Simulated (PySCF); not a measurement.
# Structure revision by computed shifts

A compound C8H8O gives the data below (simulated from a calculation) and was assigned the structure `C=C/C(C=O)=C\C#CC`.

13C{1H} NMR (computed): δ 233.2 (C), 207.8 (C), 92.0 (CH), 87.5 (C), 84.0 (C), 82.3 (CH2), 50.7 (CH2), 33.4 (CH3).

1H NMR (300 MHz, computed): δ 5.36 (s, 2H), 2.92 (s, 1H), 2.89 (s, 2H), 2.45 (s, 3H).

- PBE0/pcSseg-1 with gauge-including orbitals
- GFN2-xTB geometry
- code: PySCF 2.14.0 with density-fitted response routines
- no relativistic terms, averaged over atoms made equivalent by symmetry, fast rotation or ring inversion, a single conformation, no solvent model

Chemical shifts δ = σref − σ; 1H, 13C vs TMS, all at this level.

Question: Compare with the shifts computed for the proposed structure, pairing carbons in order of shift.

Answer: Mapped SMILES: `[CH2:1]=[CH:2]/[C:3]([CH:4]=[O:5])=[CH:6]\[C:7]#[C:8][CH3:9]`. Each H is labelled by its parent atom.

| atom | computed for proposal | given list | difference |
| --- | --- | --- | --- |
| C4 | 192.2 | 233.2 | -41.0 |
| C3 | 144.9 | 207.8 | -62.9 |
| C2 | 141.0 | 92.0 | +49.0 |
| C6 | 130.4 | 87.5 | +42.9 |
| C8 | 123.3 | 84.0 | +39.3 |
| C1 | 120.7 | 82.3 | +38.4 |
| C7 | 85.6 | 50.7 | +34.9 |
| C9 | 7.1 | 33.4 | -26.3 |

The rms difference is 43.0 ppm and the largest -62.9 ppm at C3 (α carbon of a C=C–C=O unit). The carbon types in order of shift don't match either: CH, C, CH, CH, C, CH2, C, CH3 for the proposal against C, C, CH, C, C, CH2, CH2, CH3 in the data. The proposal doesn't fit.

Question: Which isomer fits?

Answer: `C(C(C#C)=C=C)C(C)=O`.

Carbon types of the structure: 4 × C, 1 × CH, 2 × CH2, 1 × CH3, which accounts for all hydrogens. δC 233.2: central carbon of an allene; the central sp carbon of an allene is among the most deshielded carbons of hydrocarbons. δC 207.8: ketone carbonyl carbon; the double bond to the heteroatom, with no lone-pair donor beside it, deshields it most. δC 92.0: terminal alkyne carbon; sp carbons lie upfield of alkene carbons because the cylindrical π system leaves one tensor component strongly shielded. δC 84.0: alkyne carbon; the triple bond shields along its axis, which puts it between sp3 and sp2 carbons.

Other isomers checked: CC#Cc1c(CC)c1=O (rms 45.5 ppm).

The shifts were computed for this structure.

Shifts are as computed. Against solution values, carbons near 30 ppm lie about +3 ppm off and those near 130 ppm about +5 ppm. Of 1211 compounds with measured shifts, 218 miss one by over three times the rms of a fit or turn the order of signals round; such compounds aren't used in these exercises. Multiplicities follow the n + 1 count of equivalent neighbours, as no J values were calculated; m marks all less simple cases, F and P coupling included.

Timing: 3 timed runs behind this (PBE0/pcSseg-1 NMR shielding; inputs of 17 atoms) took 20 s to 2.4 min of wall time each, on one thread of AMD EPYC 9R45 or Intel Xeon at 2.5 GHz (where recorded). Some hosts were shared with other jobs, which can slow a run.
